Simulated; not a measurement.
One change: `C[Si](Cl)(Cl)I` becomes `C[SiH](Cl)Cl`.

PBE0-D4/def2-TZVP geometries, multiplicity 1.

Elements past krypton have def2 core potentials.

| property | `C[Si](Cl)(Cl)I` |
| --- | --- |
| HOMO–LUMO gap (PBE/def2-TZVPP) / eV | 5.06 |
| HOMO–LUMO gap (PBE0/def2-TZVPP) / eV | 7.10 |
| HOMO energy (B3LYP/def2-TZVPP) / eV | -7.67 |
| LUMO energy (PBE/def2-TZVPP) / eV | -1.70 |
| size of the dipole moment (B3LYP/def2-TZVPP) / D | 1.81 |
| ideal-gas entropy at 298 K and 1 bar (rigid rotor, harmonic PBE0-D4/def2-TZVP) / J/(mol·K) | 379 |

Q: What does the change do to each property? (An estimate is asked.)

A: The calculation gave: 
```
                                                                                  property  `C[SiH](Cl)Cl`  shift
                                                       HOMO–LUMO gap (PBE/def2-TZVPP) / eV            7.06   2.00
                                                      HOMO–LUMO gap (PBE0/def2-TZVPP) / eV            9.39   2.29
                                                       HOMO energy (B3LYP/def2-TZVPP) / eV           -8.61  -0.94
                                                         LUMO energy (PBE/def2-TZVPP) / eV           -0.42   1.28
                                          size of the dipole moment (B3LYP/def2-TZVPP) / D            1.97   0.16
ideal-gas entropy at 298 K and 1 bar (rigid rotor, harmonic PBE0-D4/def2-TZVP) / J/(mol·K)             329    -50
```

With PBE0 the HOMO falls by 0.91 eV and the LUMO rises by 1.38 eV, so the gap widens by about 2.29 eV. PBE moves the HOMO by -0.72 eV and ωB97M-V by -1.01 eV. Dipoles are sizes alone; their direction can turn.

B3LYP here is the variant with VWN-RPA as its local correlation; programs differ in this.

Spin–orbit coupling is left out; it splits and shifts lone-pair levels of the heavy atoms by tenths of an eV.

Positive LUMOs are unbound, so they and the gaps depend on the basis.

Wall times of runs on species here (8 atoms): PBE0-D4/def2-TZVPP single point (2 runs), 3.6 to 3.7 s each; B97M-V/def2-TZVPP single point (2 runs), 5 to 8.5 s each; wB97M-V/def2-TZVPP single point (2 runs), 7.5 to 13 s each; PBE0-D4/def2-TZVP relaxation (2 runs), 20 to 21 s each; PBE0-D4/def2-TZVP vibrational analysis (2 runs), 96 s to 1.9 min each. They ran on 2 to 4 threads of Intel Xeon Platinum 8581C (where recorded). Some hosts were shared, so the times are rough. The program was a development build.
